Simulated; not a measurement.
The numbers below are computed, except where a source is named.
Q: All-electron atom: Es II in [Xe] 4f14 5d10 5f11 6s1 6p6 7s1 7p1 (not the ground configuration). Level of theory: scalar-relativistic Kohn-Sham, PBE, spin-polarised, spherical densities, finite nucleus; open shells are filled with parallel spins first (spin-orbit coupling, left out, can overturn this in heavy ions); Fermi nuclear charge, rms radius 5.85 fm (estimated from 0.836 A^(1/3) + 0.57 fm) (a radial shooting solver on a logarithmic mesh with Libxc functionals). Some entries of the table are withheld. Estimate them.

| orbital | occ. | eigenvalue (eV) | <r^2> (bohr^2) |
|---|---|---|---|
| 1s up | 1 | -139001.7 | 0.0002114 |
| 1s down | 1 | -139001.6 | 0.0002114 |
| 2s up | 1 | -26761.96 | 0.003125 |
| 2s down | 1 | -26761.89 | 0.003125 |
| 2p up | 3 | -21616.99 | 0.002917 |
| 2p down | 3 | -21616.91 | 0.002917 |
| 3s up | 1 | -6922.255 | 0.02005 |
| 3s down | 1 | -6921.786 | 0.02005 |
| 3p up | 3 | -5517.683 | 0.02219 |
| 3p down | 3 | -5517.188 | 0.02219 |
| 3d up | 5 | -4432.566 | 0.01861 |
| 3d down | 5 | -4432.164 | 0.01860 |
| 4s up | 1 | -1846.117 | 0.09107 |
| 4s down | 1 | -1845.767 | 0.09107 |
| 4p up | 3 | -1388.603 | 0.1086 |
| 4p down | 3 | -1388.289 | 0.1085 |
| 4d up | 5 | -975.3032 | 0.1175 |
| 4d down | 5 | -974.9517 | 0.1174 |
| 4f up | 7 | -554.6832 | 0.1117 |
| 4f down | 7 | -554.1854 | 0.1117 |
| 5s up | 1 | -432.8500 | 0.3739 |
| 5s down | 1 | -431.4498 | 0.3730 |
| 5p up | 3 | -286.8906 | 0.4822 |
| 5p down | 3 | -285.1252 | 0.4806 |
| 5d up | 5 | -146.4459 | 0.6530 |
| 5d down | 5 | -144.2849 | 0.6501 |
| 6s up | 1 | -72.5019 | 1.785 |
| 6s down | 0 | -69.9421 | 1.804 |
| 6p up | 3 | -37.9925 | (1) |
| 6p down | 3 | -35.9767 | (2) |
| 5f up | 7 | -19.1393 | 1.491 |
| 5f down | 4 | -16.7070 | 1.525 |
| 7s up | 1 | (3) | 11.98 |
| 7s down | 0 | (4) | 11.70 |
| 7p up | 1 | -7.1595 | 21.45 |

A: 
(1) 6p up <r^2> (bohr^2): 2.822
(2) 6p down <r^2> (bohr^2): 2.873
(3) 7s up eigenvalue (eV): -12.4673
(4) 7s down eigenvalue (eV): -10.9881

Run time: the run behind this took 0.42 s of wall time on one thread (processor not recorded).
